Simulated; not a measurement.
`[SiH3]C[CH2][GaH2]` + H–F → `[F][GaH2]` + `CC[SiH3]` at 700 K and 1 bar (ligand exchange at a Ga–C bond).

Program: an electronic-structure code. Geometries: PBE0-D4/def2-TZVP. ΔE: electronic, gas phase. CCSD(T)/CBS adds triple-zeta CCSD(T) − MP2 to the extrapolated MP2 energy (def2 sets, frozen cores). This one scheme is used for every species. For Ga outer-core shells are correlated without core-valence functions, which leaves a few kJ/mol of doubt a bond. Scalar relativity is left out up to krypton. Each species was taken in one conformer, which may not be the lowest.

```
             species  CCSD(T)/CBS energy (Eh)  H − E (kJ/mol)  S (J/(mol·K))
`[SiH3]C[CH2][GaH2]`              -2294.51635           333.5          487.1
                 H–F               -100.39570            45.2          198.5
         `[F][GaH2]`              -2024.95631            74.9          302.8
          `CC[SiH3]`               -369.99568           302.8          400.3
```

H − E and S are ideal-gas, rigid-rotor, harmonic terms from PBE0-D4/def2-TZVP, for one conformer and one mirror image of each species. 1 Eh = 2625.50 kJ/mol, R = 8.31446 J/(mol·K).

Problem. By hand: ΔE, ΔH, ΔS and ΔG.

Solution. ΔE = (-2024.95631) + (-369.99568) − (-2294.51635) − (-100.39570) = -0.03994 Eh = -104.9 kJ/mol. Δ(H − E) = 74.9 + 302.8 − 333.5 − 45.2 = -1.0, so ΔH = -105.9 kJ/mol. ΔS = 302.8 + 400.3 − 487.1 − 198.5 = 17.5 J/(mol·K). ΔG = -105.9 − 700 × (17.5)/1000 = -118.2 kJ/mol.

Problem. By hand: the equilibrium constant, and the temperature at which ΔG would vanish if ΔH and ΔS stayed fixed.

Solution. log₁₀ K = −ΔG/(RT ln 10) = 8.8. ΔH and −TΔS have one sign here, so there is no such temperature.

ΔH outweighs TΔS. A doubt of 5 kJ/mol in ΔE shifts log₁₀ K by 0.4 here. Other conformers and mirror images would add mixing entropy, several J/(mol·K) or more a flexible species. These are equilibria of isolated gas molecules and say nothing of rates. Largest T1 diagnostic: 0.014 (customary marks: 0.02 for closed shells, 0.045 for open ones).

Wall-clock times of runs on species here (2 to 13 atoms): PBE0-D4/def2-TZVP relaxation (4 runs), 0.76 to 65 s each; PBE0-D4/def2-TZVP vibrational analysis (4 runs), 1.2 s to 3.8 min each. They ran on 2 to 4 threads of Arm Neoverse V1 (where recorded). Some hosts were shared, so the times are rough. The program was a development build.
